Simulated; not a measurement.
Reactions of C₆H₁₄, SMILES `CCCC(C)C`.

Program: an electronic-structure code. Geometries: PBE0-D4/def2-TZVP. ΔE: electronic, gas phase. CBS: MP2 limit from def2 TZ/QZ plus the TZ coupled-cluster correction, frozen cores. This one scheme is used for every species. DFT in def2-TZVPP. B3LYP here is the variant with VWN-RPA as its local correlation; programs differ in this. For Ga, Ge outer-core shells are correlated without core-valence functions, which leaves a few kJ/mol of doubt a bond. Scalar relativity is left out up to krypton. Each species was taken in one conformer, which may not be the lowest.

```
                                                      reaction  HF/CBS(def2) (kJ/mol)  r2SCAN-D4 (kJ/mol)  B2PLYP (kJ/mol)  B3LYP-D4 (kJ/mol)
                           `CCCC(C)C` + H₂S → `CC(C)CCS` + CH₄                      4                  -5               -3                 -5
                   `CCCC(C)C` + `N=CCO` → `COCC=N` + `CCC(C)C`                     44                  59               54                 53
                          `CCCC(C)C` + HCl → `CC(C)CCCl` + CH₄                      2                   0                1                 -1
                   `CCCC(C)C` + propane → `CCCC(C)C(C)C` + CH₄                      9                  -7               -2                 -6
                       `CCCC(C)C` + `OCF` → `CCCOCF` + propane                     16                  30               26                 27
                                     `CCCC(C)C` → `CCC(C)(C)C`                      1                  -7               -5                 -5
                         `CCCC(C)C` + H₂S → `CC(C)CS` + ethane                      2                   2                1                  2
        `CCCC(C)C` + `[NH2][GaH2]` → `CC[NH][GaH2]` + `CC(C)C`                     20                  24               21                 21
`CCCC(C)C` + `[CH2]1[S][GeH2]1` → `C[CH]1[S][GeH2]1` + `CCCCC`                     -5                  -3               -5                 -5
             `CCCC(C)C` + `OB(O)Cl` → `CC(C)OB(O)Cl` + propane                     11                  21               19                 18
```

Problem. Give the CCSD(T)/CBS values in the same order. (Best estimate.)

Solution. The program gave: -1, 60, 5, -10, 38, -9, 6, 28, -2, 28 kJ/mol.

Largest T1 diagnostic: 0.014, for `[NH2][GaH2]`.

Wall times of runs on species here (2 to 26 atoms): PBE0-D4/def2-TZVPP single point (24 runs), 0.2 to 21 s each on 2 to 6 threads, plus one NVIDIA H100 GPU for 10 of the runs; r2SCAN-D4/def2-TZVPP single point (24 runs), 0.45 to 22 s each on 2 to 6 threads, plus one NVIDIA H100 GPU for 10 of the runs; PBE0-D4/def2-TZVP relaxation (24 runs), 0.6 to 72 s each on 2 to 6 threads, plus one NVIDIA H100 GPU for 10 of the runs; PBE0-D4/def2-TZVP vibrational analysis (12 runs), 1.5 s to 5.7 min each on 2 to 4 threads. They ran on various AMD EPYC, Arm Neoverse and Intel Xeon processors (where recorded). Some hosts and some GPUs were shared with other jobs. The program was a development build.
